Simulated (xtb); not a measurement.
Someone meant to run GFN2-xTB with ALPB(water) (xtb 6.7.1) on B2O2, charge -1, doublet, geometry from GFN2-xTB (a state made from the parent by changing its charge; the spin is typed, not shown lowest).

xtb was given this input:
```
$ xtb mol.xyz --gfn 2 --chrg 0 --uhf 1 --alpb water --json

# file mol.xyz
4

O     -0.00000000    -0.00000000    -2.02743038
B     -0.00000000    -0.00000000    -0.76353565
B      0.00000000     0.00000000     0.76353565
O      0.00000000     0.00000000     2.02743038
```

It wrote (shortened):

```
   ID    Z sym.   atoms
    1    8 O      1, 4
    2    5 B      2, 3

           -------------------------------------------------
          |                Calculation Setup                |
           -------------------------------------------------

           -------------------------------------------------
          |                 G F N 2 - x T B                 |
           -------------------------------------------------

      * Solvation model:               ALPB
        Solvent                        water
        Parameter file                 internal GFN2-xTB/ALPB
        Dielectric constant                8.0200E+01
        Reference state                gsolv [1 M gas/solution]
        Free energy shift                  1.0808E-03 Eh       6.7819E-01 kcal/mol
        Temperature                        2.9815E+02 K
        Density                            1.0000E+00 kg/L
        Solvent mass                       1.8000E+01 g/mol
        Interaction kernel             P16
        Born radius scaling (c1)           1.4744E+00
        Born radii integrator          GBOBC
        Born offset                        0.0000E+00 a0       0.0000E+00 AA
        H-bond correction              true
        Ion screening                  false
        Surface tension                    1.0000E-05 Eh       1.5569E+01 dyn/cm
        Grid points                               230 per atom

          ...................................................
          :                      SETUP                      :
          :.................................................:
          :  # basis functions                  16          :
          :  # atomic orbitals                  16          :
          :  # shells                            8          :
          :  # electrons                        18          :
          :  max. iterations                   250          :
          :  Hamiltonian                  GFN2-xTB          :
          :  restarted?                      false          :
          :  GBSA solvation                   true          :
          :  PC potential                    false          :
          :  electronic temp.          300.0000000     K    :
          :  accuracy                    1.0000000          :
          :  -> integral cutoff          0.2500000E+02      :
          :  -> integral neglect         0.1000000E-07      :
          :  -> SCF convergence          0.1000000E-05 Eh   :
[...]
         :: total energy             -10.677488835204 Eh    ::
[...]
        13                         -0.1149940              -3.1291
        14                          0.1647532               4.4832
        15                          0.5364037              14.5963
        16                          1.2153225              33.0706
      -------------------------------------------------------------
                  HL-Gap            0.1879957 Eh            5.1156 eV
             Fermi-level           -0.3916828 Eh          -10.6582 eV

     #   Z          covCN         q      C6AA      α(0)
     1   8 O        0.789    -0.356    20.849     6.120
     2   5 B        1.766     0.356    33.835    12.256
     3   5 B        1.766     0.356    33.835    12.256
     4   8 O        0.789    -0.356    20.849     6.120

 Mol. C6AA /au·bohr⁶  :        416.825300
 Mol. C8AA /au·bohr⁸  :      12693.018262
 Mol. α(0) /au        :         36.753346

Wiberg/Mayer (AO) data.
largest (>0.10) Wiberg bond orders for each atom

 ---------------------------------------------------------------------------
     #   Z sym  total        # sym  WBO       # sym  WBO       # sym  WBO
 ---------------------------------------------------------------------------
     1   8 O    2.371 --     2 B    2.310
     2   5 B    3.354 --     1 O    2.310     3 B    1.025
     3   5 B    3.354 --     4 O    2.310     2 B    1.025
     4   8 O    2.371 --     3 B    2.310
 ---------------------------------------------------------------------------

Topologies differ in total number of bonds
Writing topology from bond orders to xtbtopo.mol

molecular dipole:
                 x           y           z       tot (Debye)
 q only:        0.000       0.000      -0.000
   full:       -0.000      -0.000      -0.000       0.000
molecular quadrupole (traceless):
                xx          xy          yy          xz          yz          zz
 q only:        4.484       0.000       4.484       0.000       0.000      -8.968
  q+dip:        4.223       0.000       4.223       0.000      -0.000      -8.447
   full:        6.171      -0.000       6.171       0.000      -0.000     -12.343

           -------------------------------------------------
          | TOTAL ENERGY              -10.677488835204 Eh   |
          | GRADIENT NORM               0.259136426896 Eh/α |
          | HOMO-LUMO GAP               5.115623568397 eV   |
           -------------------------------------------------

normal termination of xtb
```

Diagnose this run.

The charge was typed as 0. The run ends without an error, but with the wrong result: -10.67749 Eh against -10.90502 Eh for the correct input (142.8 kcal/mol). Signs: gap 5.12 eV in place of 0.00 eV (zero because, at this linear geometry, the anion's extra electron is shared half and half between two degenerate π orbitals); gradient norm 0.259 Eh/bohr in place of 0.005 Eh/bohr. Mend: --chrg -1.
```diff
-$ xtb mol.xyz --gfn 2 --chrg 0 --uhf 1 --alpb water --json
+$ xtb mol.xyz --gfn 2 --chrg -1 --uhf 1 --alpb water --json
```
